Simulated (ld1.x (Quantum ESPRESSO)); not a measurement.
What the settings do to the TM potential of actinium (Ac)

Base potential:

* Element: actinium
* Generator: ld1.x (Quantum ESPRESSO) 7.5
* Type: norm-conserving Troullier–Martins (Kleinman–Bylander form)
* Functional: PBE
* Relativity: scalar-relativistic
* Frozen core: [Rn]
* Valence charge: 3
* Reference configuration: 5f0 6d1 7s1 7p0 (charge +1)
* Partial waves: 7s (bound): rc 3.25 bohr; 7p (bound, empty): rc 3.95 bohr; 6d (bound): rc 3.50 bohr; 5f (bound, empty): rc 2.30 bohr
* Local potential: the f channel
* Core correction: a·sin(br)/r model core inside 1.50 bohr

Cutoffs, loose and tight: the cutoffs (Ry, on a coarse ladder) from which the occupation-weighted sum of valence levels, in a spherical-Bessel basis at the reference potential, stays within 10 and 1 mRy of its value at 400 Ry. They do not see the model core or the augmentation charge, which bear on the density cutoff. Test errors are all-electron minus pseudo excitation energies from the reference, over the configurations 5f0 6d1 7s2 7p0; 5f0 6d1 7s0 7p0; 5f0 6d1 7s1.5 7p0; 5f0 6d1 7s0 7p1; 5f0 6d0 7s2 7p0; 5f0 6d2 7s0 7p0; 5f0 6d2 7s1 7p0. A dash means not determined; rows that change the core or the reference have their own tests. The largest error is taken over the tests solved by every variant that gives reliable tests at all: 5f0 6d0 7s2 7p0; 5f0 6d1 7s0 7p0; 5f0 6d1 7s0 7p1; 5f0 6d1 7s1.5 7p0; 5f0 6d2 7s0 7p0; 5f0 6d2 7s1 7p0.

For the base: The cutoffs count occupied waves only; the empty 5f level needs 45 Ry at the loose tolerance.

A true bound ghost makes a file unfit for plane-wave use even where its test errors are small: the radial tests pick states by their node count and pass the ghost by. Where a test does run into it, the solver fails or the error is huge.

```csv
change,outcome,"cutoff, loose","cutoff, tight",bound ghosts,largest test error (meV)
base,generated,8 Ry,10 Ry,"s, p",-45
wave 7s (bound): rc 3.25 bohr becomes 7s (bound): rc 3.76 bohr,generated,8 Ry,10 Ry,"s, p",-52
wave 7s (bound): rc 3.25 bohr becomes 7s (bound): rc 4.16 bohr,generated,8 Ry,8 Ry,"s, p",-46
wave 7s (bound): rc 3.25 bohr becomes 7s (bound): rc 4.64 bohr,generated,8 Ry,8 Ry,"s, p",-40
```

Task: What comes out with this change to the base: wave 7s (bound): rc 3.25 bohr becomes 7s (bound): rc 3.10 bohr?

Result: outcome: generated; cutoff, loose: 8 Ry; cutoff, tight: 18 Ry; bound ghosts: s, p; largest test error (meV): -40.

Task: What comes out with this change to the base: wave 7s (bound): rc 3.25 bohr becomes 7s (bound): rc 2.62 bohr?

Result: outcome: generated; cutoff, loose: 18 Ry; cutoff, tight: 35 Ry; bound ghosts: p, s; largest test error (meV): -47.

Task: What comes out with this change to the base: wave 7s (bound): rc 3.25 bohr becomes 7s (bound): rc 2.26 bohr?

Result: outcome: generated; cutoff, loose: 70 Ry; cutoff, tight: 110 Ry; bound ghosts: p, s; largest test error (meV): -86.

Reading the sweep of the s radius (base included, trends over the rows without a ghost): Bound ghosts are found at 2.26, 2.62, 3.1, 3.25, 3.76, 4.16, 4.64 bohr. Every judged row has one, so this setting neither creates nor removes them.

Timing: 7 timed runs behind this took 1.9 to 2.3 s of wall time each (median 1.9 s), on one thread (processor not recorded).
